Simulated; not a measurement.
Fractional charge and spin in the 6p shell of lawrencium: the spin-up occupation runs from 2 to 3 and the spin-down occupation from 2 to 3; the fullest corner is Lr2+, [Hg] 5f14 7s(up 0.5, down 0.5) 6p(up 3, down 3). Calculated with a radial shooting solver on a logarithmic mesh with Libxc functionals: scalar-relativistic Kohn-Sham, PBE, spin-polarised, spherical densities, finite nucleus; Fermi nuclear charge, rms radius of each element as measured or else 0.836 A^(1/3) + 0.57 fm. Energy (eV) above the fullest corner. The planes named below are the two flat planes that join the four corners, with an edge along up + down = one added electron.

\begin{tabular}{lrrrrr}
down \ up & 2 & 2.25 & 2.5 & 2.75 & 3 \\ \hline
2 & 119.137 & 101.209 & 84.138 & 67.918 & 52.539 \\
2.25 & 101.209 & 84.189 & 68.018 & 52.687 & 38.187 \\
2.5 & 84.138 & 68.018 & 52.736 & 38.284 & 24.653 \\
2.75 & 67.918 & 52.687 & 38.284 & 24.701 & 11.928 \\
3 & 52.539 & 38.187 & 24.653 & 11.928 & 0.000 \\
\end{tabular}

Corners above the fullest one (they belong to Lr3+ and the next ion): (up 3, down 2) 52.539 eV, (up 2, down 3) 52.539 eV, (up 2, down 2) 119.14 eV. With half an added electron in each spin the energy lies 0.197 eV from the planes, and with half an added electron in spin up alone -1.700 eV. The planes are only a guide here: the flat-plane condition holds for ground states with one frontier orbital, while this shell lies below other occupied shells, so the corners above the fullest one are inner-hole states and not the ground states of those ions.

Time and hardware: 15 timed runs behind this needed 0.3 to 0.31 s of wall time each (median 0.3 s), on one thread (processor not recorded).
